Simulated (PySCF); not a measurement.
How PBE and CAM-B3LYP compare on the HOMO–LUMO gap of the Kohn–Sham levels of molecules with a metal or metalloid centre.

Values in eV, from PySCF. Where two bases are given, the first is that of PBE. CAM-B3LYP is a level with its own limits.

```tsv
system	basis	PBE	CAM-B3LYP	PBE − CAM-B3LYP
diboron tetrafluoride singlet	def2-TZVP	6.45	11.81	-5.36
hydrogen telluride singlet	def2-TZVP	3.97	8.13	-4.16
Cl[SiH2]/C=[CH]/[GeH3] singlet	def2-TZVP	5.05	9.60	-4.55
Al(H)(F)(Et) singlet	def2-TZVP	4.92	9.23	-4.31
B(Br)2(NH2) singlet	def2-TZVP	5.69	10.39	-4.71
Zn(Et)(SH) singlet	def2-TZVP	4.69	8.74	-4.05
Ga(F)2(GeH3) singlet	def2-TZVP	5.38	9.62	-4.24
Ge(H)(Me)(OMe)2 singlet	def2-TZVP	6.01	10.57	-4.56
Ti(Cl)3(NH2) singlet	def2-TZVP	3.09	7.86	-4.76
Bi(Br)3 singlet	def2-TZVP	3.70	7.55	-3.85
Mg(OMe)(SiH3) singlet	def2-TZVP	4.01	8.36	-4.34
Al(Me)(OMe)(OiPr) singlet	def2-SVP	5.64	10.31	-4.67
OB(O)S[Si](F)(F)F singlet	def2-TZVP	6.12	10.50	-4.38
Be(F)2 singlet	def2-TZVP	8.31	13.20	-4.89
Mg(Cl)2 singlet	def2-TZVP	5.06	9.31	-4.24
In(GeH3)(H)2 singlet	def2-TZVP	3.49	7.23	-3.74
In(Vi)(OH)(OEt) singlet	def2-TZVP	3.74	8.45	-4.71
Si(H)(Me)(NH2)2 singlet	def2-TZVP	5.42	9.86	-4.44
In(Me)(OH)2(SH2) singlet	def2-TZVP	4.69	9.21	-4.52
Ge(SH)4 singlet	def2-TZVP	4.08	8.55	-4.48
Ga(Me)2(OSiH3) singlet	def2-TZVP	4.99	9.37	-4.38
Al(Br)(OH)(NH2) singlet	def2-TZVP	4.94	9.52	-4.59
Te(Et)(SH) singlet	def2-TZVP	2.78	6.92	-4.14
Cd(tBu)(OSiH3) singlet	def2-SVP	2.22	6.04	-3.82
```

The mean difference from CAM-B3LYP is -4.41 eV (median -4.41) and the mean absolute one 4.41 eV (median 4.41); PBE lies above in 0 and below in 24 of 24 cases. It is closest for In(GeH3)(H)2 singlet (-3.74), Cd(tBu)(OSiH3) singlet (-3.82), Bi(Br)3 singlet (-3.85) and furthest off for diboron tetrafluoride singlet (-5.36), Be(F)2 singlet (-4.89), Ti(Cl)3(NH2) singlet (-4.76).
